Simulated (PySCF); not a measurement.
Screening by computed properties: pick the candidate that meets the target.

Each SMILES stands for a single optimised conformer of the isolated species, non-relativistic unless stated. Electronic properties by PySCF.

Dipoles, sizes and rotational constants follow the conformer. The torsions of the flexible species, by atom-mapped SMILES:
- `[CH3:1][S:2][CH2:3][P@@:4]1(=[O:5])[CH2:6][CH2:7][C@@H:8]1[CH3:9]`: C1–S2–C3–P4 57°, S2–C3–P4–O5 -93°
- `[F:1][C:2]([F:3])([F:4])[C@:5]12[CH2:6][C@:7]([F:8])([CH2:9]1)[CH2:10]2`: F1–C2–C5–C6 -60°
- `[CH3:1][N:2]([CH3:3])[C:4]([CH3:5])([CH3:6])[CH3:7]`: C1–N2–C4–C5 -65°
- `[F:1][C:2]1=[CH:3][P@:4]1(=[S:5])[c:6]1[cH:7][cH:8][cH:9][s:10]1`: C3–P4–C6–C7 159°
- `[CH2:1]=[CH:2][Si:3]([CH3:4])([CH3:5])[CH3:6]`: C1–C2–Si3–C4 -103°

The conformers of `CC[P@@H+](CP)CC(F)(F)F` and `N#C[C@@H]1[C@H](Cl)CCC12CC2` aren't listed.

(1) Wanted: dipole moment between 0.7 D and 3 D (PBE0/pcSseg-1) and smallest rotational constant above 0.8 GHz (GFN2-xTB), at GFN2-xTB geometries. Which candidate meets both?
A. `CN(C)C(C)(C)C`
B. `FC(F)(F)[C@]12C[C@](F)(C1)C2`
C. `O=[P@]1(CSC)CC[C@@H]1C`
D. `FC1=C[P@]1(=S)c1cccs1`

(2) Wanted: HOMO–LUMO gap below 6 eV (PBE0/pcSseg-1) and HOMO energy above -8 eV (PBE0/pcSseg-1), at GFN2-xTB geometries. Which candidate meets both?
A. `CN(C)C(C)(C)C`
B. `CSC[P@@]1(=O)CC[C@@H]1C`
C. `C(#N)[C@@H]1[C@H](Cl)CCC21CC2`
D. `c1cc(sc1)[P@@]1(=S)C=C1F`
E. `CC[P@@H+](CP)CC(F)(F)F`
F. `FC(F)(F)[C@]12C[C@](F)(C1)C2`
G. `C=C[Si](C)(C)C`

## Answers

(1) B. Computed values:
| species | dipole moment | smallest rotational constant |
| --- | --- | --- |
| CN(C)C(C)(C)C | 0.54 D | 1.926 GHz |
| FC(F)(F)[C@]12C[C@](F)(C1)C2 | 0.84 D | 0.831 GHz |
| O=[P@]1(CSC)CC[C@@H]1C | 2.47 D | 0.700 GHz |
| FC1=C[P@]1(=S)c1cccs1 | 4.08 D | 0.484 GHz |

(2) D. Computed values:
| species | HOMO–LUMO gap | HOMO energy |
| --- | --- | --- |
| c1cc(sc1)[P@@]1(=S)C=C1F | 5.20 eV | -7.01 eV |
| CSC[P@@]1(=O)CC[C@@H]1C | 7.08 eV | -6.49 eV |
| CN(C)C(C)(C)C | 7.27 eV | -5.87 eV |
| C=C[Si](C)(C)C | 7.58 eV | -7.64 eV |
| CC[P@@H+](CP)CC(F)(F)F | 7.73 eV | -11.93 eV |
| C(#N)[C@@H]1[C@H](Cl)CCC21CC2 | 8.83 eV | -8.44 eV |
| FC(F)(F)[C@]12C[C@](F)(C1)C2 | 11.00 eV | -9.48 eV |

Time and hardware: 7 timed runs behind this (PBE0/pcSseg-1 NMR shielding; inputs of 14 to 22 atoms) took 17 s to 2.8 min of wall time each (median 51 s), on one thread of Intel Xeon at 2.7 GHz (where recorded). Some hosts were shared, so the times are rough.
